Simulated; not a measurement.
Complexes of Pt with 8 d electrons: PBE-D4/def2-SVP single points on relaxed structures, gas phase. Core potentials for I, Pt, no spin–orbit coupling. Binding counts from free atoms in the multiplicity of their measured ground term, without zero-point energy. Singlets are spin-restricted. Names give formal oxidation states. The structures are stationary points that may keep the symmetry of their start.

| species | atoms | state | geometry | HOMO (eV) | LUMO (eV) | gap (eV) | binding per atom (eV) | lowest of the spins relaxed | point group (within 0.1 Å) |
| --- | --- | --- | --- | --- | --- | --- | --- | --- | --- |
| trans-PtH2(AsH3)2 (As2PtH8) | 11 | singlet | r2SCAN-D4/def2-SVP | -5.23 | -1.41 | 3.83 | 2.56 | – | – |
| Pt(nbd)Cl2 (C7H8Cl2Pt) | 18 | singlet | PBE-D4/def2-SVP | -5.70 | -2.72 | 2.98 | 4.66 | – | C2v |
| trans-PtMe(PMe3)2Cl (C7H21ClP2Pt) | 32 | singlet | PBE0-D4/def2-SVP | -4.48 | -0.40 | 4.08 | 3.92 | singlet, of singlet/triplet | – |
| cis-PtH2(AsH3)2 (As2PtH8) | 11 | singlet | PBE0-D4/def2-SVP | -5.14 | -1.32 | 3.82 | 2.60 | – | – |
| Pt(allyl)Cl(PH3) (C3H8ClPPt) | 14 | singlet | B3LYP-D4/def2-SVP | -5.19 | -1.63 | 3.56 | 3.84 | – | – |
| trans-Pt(CN)2(AsH3)2 (C2H6As2N2Pt) | 13 | singlet | r2SCAN-D4/def2-SVP | -6.22 | -2.55 | 3.67 | 3.75 | – | C2 |
| cis-Pt(CN)2(PF3)2 (P2PtC2N2F6) | 13 | singlet | PBE-D4/def2-SVP | -7.80 | -3.65 | 4.15 | 4.74 | – | C2v |
| trans-PtI2(PMe2H)2 (C4H14I2P2Pt) | 23 | singlet | r2SCAN-D4/def2-SVP | -4.79 | -2.41 | 2.38 | 3.67 | – | – |
| Pt(dmpe)Me2 (C8H22P2Pt) | 33 | singlet | PBE-D4/def2-SVP | -4.54 | -0.49 | 4.04 | 4.00 | singlet, of singlet/triplet | – |
| trans-PtH2(PMe2H)2 (C4H16P2Pt) | 23 | singlet | PBE0-D4/def2-SVP | -4.84 | -0.88 | 3.96 | 3.66 | – | – |

The gap (eV) runs from 2.38 (trans-PtI2(PMe2H)2) to 4.15 (cis-Pt(CN)2(PF3)2).

Cost: 36 of the runs behind this (inputs of 11 to 33 atoms) needed 1.6 s to 1.7 min of wall time each (median 13 s), on 4 to 6 threads of various Arm Neoverse and Intel Xeon processors. Of these: PBE-D4/def2-SVP single point (16 runs, 11 to 33 atoms), 1.6 to 27 s each; PBE0-D4/def2-SVP relaxation (3 runs, 11 to 32 atoms), 15 to 61 s each. Launch command of the longest: `dft run in.yaml --threads 6 --pin off --events-out ev --progress --plain --max-ram 7833MiB`. Each time covers all that its run computed. The hosts were shared with other jobs. The program was a development build.
